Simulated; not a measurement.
Hs14+, 94 electrons, occupied as [Hg] 5f8 6p5.75 7p0.25 (fractional occupations, a model configuration). All-electron calculation, Dirac Kohn-Sham, SOGGA, spin-unpolarised, spherical densities, finite nucleus; open shells are shared between the two j in proportion to 2j + 1; Fermi nuclear charge, rms radius 5.97 fm (estimated from 0.836 A^(1/3) + 0.57 fm). Program: a radial shooting solver on a logarithmic mesh with Libxc functionals.

Unscreened Slater integrals over Kohn-Sham orbitals (cm^-1). Large and small components are both included. Empty in this configuration: 6d3/2.

integral,value
"F0(7p3/2,7p3/2)",100400
"F2(7p3/2,7p3/2)",55173
"F0(7p3/2,7p1/2)",105210
"G2(7p3/2,7p1/2)",50884
"F0(7p3/2,6p3/2)",119030
"F2(7p3/2,6p3/2)",45346
"G0(7p3/2,6p3/2)",7949.0
"G2(7p3/2,6p3/2)",11694
"F0(7p3/2,5f7/2)",127960
"F2(7p3/2,5f7/2)",32333
"G2(7p3/2,5f7/2)",7515.2
"G4(7p3/2,5f7/2)",7399.6
"F0(7p3/2,6d3/2)",116210
"F2(7p3/2,6d3/2)",48674
"G1(7p3/2,6d3/2)",13549
"G3(7p3/2,6d3/2)",14091
"F0(7p1/2,7p1/2)",111460
"F0(7p1/2,6p3/2)",129150
"G2(7p1/2,6p3/2)",15380
"F0(7p1/2,5f7/2)",139990
"G4(7p1/2,5f7/2)",9304.9
"F0(7p1/2,6d3/2)",125730
"G1(7p1/2,6d3/2)",26483
"F0(6p3/2,6p3/2)",173820
"F2(6p3/2,6p3/2)",95933
"F0(6p3/2,5f7/2)",201460
"F2(6p3/2,5f7/2)",83512
"G2(6p3/2,5f7/2)",35243
"G4(6p3/2,5f7/2)",29806
"F0(6p3/2,6d3/2)",163780
"F2(6p3/2,6d3/2)",88608
"G1(6p3/2,6d3/2)",109680
"G3(6p3/2,6d3/2)",70528
"F0(5f7/2,5f7/2)",272320
"F2(5f7/2,5f7/2)",140740
"F4(5f7/2,5f7/2)",94779
"F6(5f7/2,5f7/2)",70842
"F0(5f7/2,6d3/2)",185010
"F2(5f7/2,6d3/2)",69429
"G3(5f7/2,6d3/2)",23472
"G5(5f7/2,6d3/2)",19575
"F0(6d3/2,6d3/2)",155780
"F2(6d3/2,6d3/2)",85307

The calculation behind this needed 0.29 s (wall time) on one thread (processor not recorded).
